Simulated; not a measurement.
Born–Oppenheimer molecular dynamics of BBrFH$_{3}$ (6 atoms, charge 0, multiplicity 1). It starts at the highest image of a converged band, a first-order saddle point between two minima.

Computed with RKS B3LYP/def2-SVP.

```json
{
  "ensemble": "NVE (velocity Verlet)",
  "time step": "0.5 fs",
  "steps asked": "200",
  "starting velocities drawn for": "300 K",
  "seed": "7465"
}
```

Frames 5 fs apart, positions in Å, forces in eV/Å.

Velocities at 15 fs (Å/ps):

```
B -0.68 -3.91 -5.86
F 0.15 0.98 2.50
H 12.93 -21.84 12.42
H -9.84 -17.81 6.89
Br 0.01 0.88 -0.43
H 0.52 -6.64 30.87
```

```xyz
6
Properties=species:S:1:pos:R:3:forces:R:3 time_fs=15 energy_less_start_eV=-0.002 T=304
B 0.020 -0.217 -0.027 -1.34 -1.24 0.43
F 0.005 0.091 1.570 0.00 1.57 0.47
H 1.031 0.175 -0.436 0.91 0.22 -0.41
H -1.082 0.071 -0.438 0.37 -0.10 0.05
Br 0.081 -2.325 0.561 0.09 0.19 -0.70
H 0.103 -0.846 1.837 -0.02 -0.65 0.15
6
Properties=species:S:1:pos:R:3:forces:R:3 time_fs=20 energy_less_start_eV=0.023 T=256
B 0.009 -0.250 -0.049 1.14 -1.16 0.79
F 0.006 0.101 1.587 0.07 -0.04 0.91
H 1.139 0.084 -0.415 -1.02 -0.05 -0.04
H -1.093 -0.015 -0.414 -0.07 0.30 -0.34
Br 0.081 -2.320 0.558 0.03 0.04 -0.45
H 0.094 -0.858 1.948 -0.15 0.90 -0.86
6
Properties=species:S:1:pos:R:3:forces:R:3 time_fs=25 energy_less_start_eV=-0.082 T=459
B 0.012 -0.310 -0.055 -0.46 -1.27 0.46
F 0.008 0.116 1.613 -0.14 2.40 -0.19
H 1.087 0.003 -0.421 0.22 0.41 -0.31
H -1.092 -0.040 -0.453 0.34 0.21 -0.01
Br 0.081 -2.316 0.554 -0.03 -0.20 -0.51
H 0.058 -0.766 1.923 0.07 -1.54 0.56
6
Properties=species:S:1:pos:R:3:forces:R:3 time_fs=30 energy_less_start_eV=-0.152 T=595
B 0.011 -0.395 -0.050 0.14 0.30 -0.08
F 0.008 0.149 1.641 -0.02 -1.04 0.35
H 1.053 0.001 -0.488 0.04 0.01 0.10
H -1.034 -0.021 -0.501 -0.09 -0.10 0.16
Br 0.082 -2.312 0.548 -0.06 -0.59 -0.16
H 0.028 -0.824 1.937 -0.01 1.42 -0.38
6
Properties=species:S:1:pos:R:3:forces:R:3 time_fs=35 energy_less_start_eV=-0.071 T=440
B 0.011 -0.475 -0.049 0.80 1.54 -1.26
F 0.008 0.179 1.671 -0.02 2.16 -0.59
H 1.038 0.003 -0.533 -0.35 -0.42 0.55
H -0.992 -0.019 -0.512 -0.38 -0.24 0.27
Br 0.082 -2.309 0.541 -0.05 -1.26 -0.01
H -0.003 -0.702 1.927 0.00 -1.78 1.05
6
Properties=species:S:1:pos:R:3:forces:R:3 time_fs=40 energy_less_start_eV=-0.080 T=456
B 0.022 -0.523 -0.070 -1.21 1.49 -0.36
F 0.008 0.219 1.698 -0.07 -1.48 0.66
H 0.996 -0.062 -0.482 1.18 0.37 -0.32
H -1.026 -0.075 -0.464 0.00 -0.26 0.14
Br 0.082 -2.311 0.535 0.01 -1.82 0.37
H -0.030 -0.707 2.052 0.09 1.70 -0.50
6
Properties=species:S:1:pos:R:3:forces:R:3 time_fs=45 energy_less_start_eV=-0.121 T=535
B 0.019 -0.537 -0.102 1.00 1.22 -0.40
F 0.007 0.254 1.729 0.10 1.89 -0.67
H 1.118 -0.084 -0.464 -1.03 -0.16 0.13
H -1.075 -0.176 -0.389 -0.08 0.32 -0.30
Br 0.082 -2.318 0.530 0.08 -1.69 0.35
H -0.047 -0.542 2.164 -0.09 -1.57 0.90
6
Properties=species:S:1:pos:R:3:forces:R:3 time_fs=50 energy_less_start_eV=-0.134 T=559
B 0.028 -0.525 -0.142 -1.01 -0.12 0.55
F 0.006 0.298 1.759 -0.08 -0.66 0.89
H 1.084 -0.114 -0.441 0.32 0.53 -0.43
H -1.118 -0.214 -0.376 0.54 0.37 -0.32
Br 0.082 -2.330 0.525 0.12 -1.04 0.19
H -0.064 -0.477 2.325 0.11 0.92 -0.87
6
Properties=species:S:1:pos:R:3:forces:R:3 time_fs=55 energy_less_start_eV=-0.211 T=707
B 0.022 -0.515 -0.171 0.36 -0.45 0.46
F 0.005 0.342 1.793 -0.02 0.13 0.23
H 1.076 -0.043 -0.497 -0.18 0.06 -0.04
H -1.072 -0.164 -0.440 -0.28 0.35 -0.24
Br 0.082 -2.345 0.521 0.08 -0.15 -0.09
H -0.071 -0.358 2.414 0.04 0.07 -0.33
6
Properties=species:S:1:pos:R:3:forces:R:3 time_fs=60 energy_less_start_eV=-0.160 T=608
B 0.018 -0.513 -0.191 0.20 0.21 -0.25
F 0.005 0.390 1.829 0.09 1.08 -0.85
H 1.050 0.044 -0.566 -0.42 -0.54 0.42
H -1.050 -0.049 -0.547 0.23 -0.37 0.32
Br 0.083 -2.360 0.517 -0.01 0.59 -0.31
H -0.073 -0.267 2.458 -0.09 -0.97 0.68
6
Properties=species:S:1:pos:R:3:forces:R:3 time_fs=65 energy_less_start_eV=-0.060 T=419
B 0.017 -0.510 -0.213 -0.82 -0.72 0.36
F 0.004 0.445 1.862 -0.18 -1.29 1.22
H 0.978 0.038 -0.559 1.23 0.12 -0.01
H -1.004 -0.005 -0.593 -0.34 -0.42 0.32
Br 0.084 -2.374 0.512 -0.07 1.01 -0.43
H -0.079 -0.263 2.523 0.18 1.31 -1.46
6
Properties=species:S:1:pos:R:3:forces:R:3 time_fs=70 energy_less_start_eV=-0.108 T=511
B 0.007 -0.520 -0.230 1.31 -0.36 0.17
F 0.003 0.495 1.898 0.16 1.84 -1.57
H 1.089 0.014 -0.529 -0.81 -0.56 0.32
H -1.031 -0.052 -0.568 -0.36 -0.11 0.08
Br 0.084 -2.385 0.506 -0.12 1.05 -0.41
H -0.071 -0.188 2.470 -0.18 -1.87 1.41
```

Of the whole run (100 fs, mean temperature of the second half 530 K): The conserved energy stayed within 0.18 meV per atom of its start (net change 0.014 meV per atom), so the integration is sound. The kinetic energy rose, since the run started high on the potential surface and went downhill. It ends in pieces (BBrH2 + FH), so much of that is their flight and rotation, not heat. A run of 0.1 ps of so small a system gives no equilibrium averages. The orbitals stay closed-shell, which can raise the energy where a bond breaks towards radicals; this wasn't checked here.

Time of the run: 3.5 min on 2 threads of Arm Neoverse V2, on a shared host, peak memory 0.17 GiB.
